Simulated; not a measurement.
Values are calculated unless marked as measured or tabulated.
Numerical settings for the astatine ion At3+, [Hg] 6p2. Level of theory: scalar-relativistic Kohn-Sham, SCAN, spin-polarised, spherical densities, finite nucleus; open shells are filled with parallel spins first (spin-orbit coupling, left out, can overturn this in heavy ions); meta-GGA in the generalised Kohn-Sham scheme; Fermi nuclear charge, rms radius 5.5391 fm (a radial shooting solver on a logarithmic mesh with Libxc functionals). The defaults (mesh step 0.008 in ln r, mesh end at 40 bohr or more with all orbitals vanishing there, Anderson mixing 0.5 over 9 steps, residual threshold near 1e-9 with the energy settled to 1e-9 hartree or 1e-11 of itself, here a cap of 100 iterations) give E = -22861.384 hartree and 6p at -33.557 eV in 20 iterations. Run on one thread of a shared host, so times are rough (Arm Neoverse V1): 0.41 s of CPU time, 0.41 s wall, 20 iterations on 2259 mesh points. Changes against that run (0 stands for a change within the tolerance of the run):

setting                    iterations  converged  E (mhartree)  e(6p) (meV)  CPU (s)
mesh step in ln r 0.05             16        yes         -59.5        +18.7     0.08
mesh step in ln r 0.08              2         no      diverged            -     0.02
mesh step in ln r 0.02             16        yes         -11.5        -3.24     0.16
mesh end (bohr) 3                  15        yes     +1.03e+03    +1.28e+04     0.31
mesh end (bohr) 20                 20        yes        -0.163            0     0.41
residual threshold 0.1             13        yes      -0.00349      -0.0511      0.3
residual threshold 0.001           13        yes      -0.00349      -0.0511      0.3
mixing 1.5                         18        yes             0     +0.00743     0.38
linear mixing, mixing 0.8          37        yes             0     +0.00378      0.8
linear mixing, mixing 0.2         100         no             0      -0.0101      1.7
mixing history 3                   24        yes             0            0     0.47
iteration cap 2                     2         no     +6.53e+03    -1.67e+04     0.06

Settings that end as converged yet miss the energy by more than 1 mhartree: mesh step in ln r 0.05 (-0.0595 hartree); mesh step in ln r 0.02 (-0.0115 hartree); mesh end (bohr) 3 (+1.03 hartree). A mesh that ends early acts as a hard wall.
